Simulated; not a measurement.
# A basis-limit estimate, worked out

An elementary step of C2H9NSi, singlet (C₂H₉NSi (CN[SiH2]C) → CH₅NSi ([CH3][N][SiH2]) + CH₄; Si–C, N–H broken or loosened, C–H formed or tightened). “Start” and “end” are the PBE0-D4/def2-TZVP structures reached by relaxing down either side of its saddle point, with the molecules still in contact.

Basis: def2-TZVPP and def2-QZVPP; cores frozen in the correlated methods.

Energies in eV:

| quantity | end | start |
| --- | --- | --- |
| Hartree–Fock, triple zeta (X = 3) | -11547.50157 | -11549.86404 |
| Hartree–Fock, quadruple zeta (X = 4) | -11547.94473 | -11550.30403 |
| MP2 correlation, X = 3 | -19.25857 | -19.02572 |
| MP2 correlation, X = 4 | -20.51684 | -20.30188 |
| CCSD(T) correlation, X = 3 | -21.40979 | -21.17109 |

Question: Work out the step energy at the basis limit: extrapolate Hartree–Fock as E(X) = E∞ + A exp(−7.88 √X) and the MP2 correlation as E(X) = E∞ + B X^−2.97 (the exponents that Neese and Valeev fitted for def2-TZVPP and QZVPP), then add CCSD(T) − MP2 in triple zeta.

Answer: Each step is linear, so take the differences first (end − start): Hartree–Fock 2.36247 (X = 3) and 2.35930 (X = 4); MP2 correlation -0.23285 and -0.21496; CCSD(T) correlation -0.23870.
Two points give E∞ = E(4) + w [E(4) − E(3)], with w = 1/(exp(7.88 (2 − √3)) − 1) = 0.1377 for Hartree–Fock and w = 1/((4/3)^2.97 − 1) = 0.7407 for the correlation.
Hartree–Fock: 2.35930 + 0.1377 × (-0.00317) = 2.3589 eV.
MP2 correlation: -0.21496 + 0.7407 × 0.01789 = -0.2017 eV.
CCSD(T) − MP2: -0.23870 − (-0.23285) = -0.0058 eV.
Sum: 2.3589 + (-0.2017) + (-0.0058) = 2.1514 eV, or 49.61 kcal/mol. Plain CCSD(T) in triple zeta gives 2.1238 eV, so the larger basis shifts the result by 0.0276 eV.

The T1 diagnostic stays at or below 0.015. The restricted Hartree–Fock reference is unstable towards an unrestricted one at one or more of these structures.

Labels in which every atom is bracketed show which atoms are joined, not bond orders.

For scale, one of the runs: CCSD(T)/def2-TZVPP, 261 basis functions, launched by `dft run in.yaml --threads 4 --pin off --events-out ev --progress --plain --max-ram 9574MiB`. Hardware: 4 CPU threads of an AMD EPYC, shared host. Wall time 3.8 min; peak host memory 6.1 GiB.
